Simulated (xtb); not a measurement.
Here is a job for xtb.
```
$ xtb mol.xyz --gfn 2 --chrg -1 --opt vtight --json

# file mol.xyz
8

O     -1.46736577     0.82528925     0.58407613
Si    -0.14644923     0.11925627     0.02843460
O     -0.44694278    -1.24171970    -0.94511753
O      0.88779476     0.99492300    -0.88596246
O      0.90006005    -0.58266765     1.26333022
H     -1.28768458    -1.00500444    -1.46275859
H      1.25738751     1.79520520    -0.47470071
H      0.36110697    -1.01813842     1.84405416
```

Problem. What does this run give for the total energy at the end of the optimisation, HOMO-LUMO gap?

Solution. 
| Property | Result |
|---|---|
| total energy at the end of the optimisation | -19.9149 Eh |
| HOMO-LUMO gap | 9.70 eV |
